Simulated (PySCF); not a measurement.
C7H7N.
Bonds: C1–C2 (double), C2–C3, C3–C4 (aromatic), C4–C5 (aromatic), C5–C6 (aromatic), C6–C7 (aromatic), C7–N8 (aromatic), C3–N8 (aromatic). Hydrogens: H9, H10 on C1; H11 on C2; H12 on C4; H13 on C5; H14 on C6; H15 on C7.

Level: wB97X-D/pcSseg-2 in PySCF, non-relativistic, on one gas-phase PBE0-D3(BJ)/def2-TZVP geometry that isn't relaxed in the solvent. The solvent is an IEF-PCM continuum (cavity from Bondi-type radii × 1.2). Specific hydrogen bonds and non-electrostatic terms are outside this model.

Gas phase at wB97X-D/pcSseg-2: HOMO -8.56 eV, LUMO 0.34 eV, dipole 1.91 D.

Problem. What does the continuum do to the energy, the frontier levels and the dipole at wB97X-D/pcSseg-2 in chloroform?

Solution. 
```
   solvent      ε  E(solvent) − E(gas) (kJ/mol)  polarisation term (kJ/mol)  distortion of the solute (kJ/mol)  HOMO (eV)  LUMO (eV)  dipole (D)
chloroform  4.711                        -13.92                      -16.04                               2.12      -8.58       0.30        2.59
```

The first energy column is the sum of the next two and covers electrostatics alone.

Problem. Which radius a makes the point-dipole formula ΔE = −[(ε − 1)/(2ε + 1)]·μ²/a³ give the value in chloroform, with the gas-phase dipole?

Solution. μ = 0.750 au and |ΔE| = 0.00530 Eh give a = 1.78 Å; the farthest nucleus lies 3.85 Å from the centroid of the nuclei, so such a sphere wouldn't even hold the nuclei. The formula assumes a rigid point dipole at the centre of a sphere.

Time: 36 s wall, 87 s CPU; peak memory 2.5 GiB. Hardware: 2 threads, AMD EPYC 9B45 (x86_64), on a shared host. This is the whole shielding run at wB97X-D/pcSseg-2 in chloroform, SCF included.

Shape of the structure used: `[CH2:1]=[CH:2][c:3]1[cH:4][cH:5][cH:6][cH:7][n:8]1`: C1–C2–C3–C4 180°.

The pairwise dispersion term of wB97X-D wasn't added to the energies; at a given geometry it leaves orbitals and properties as they are.
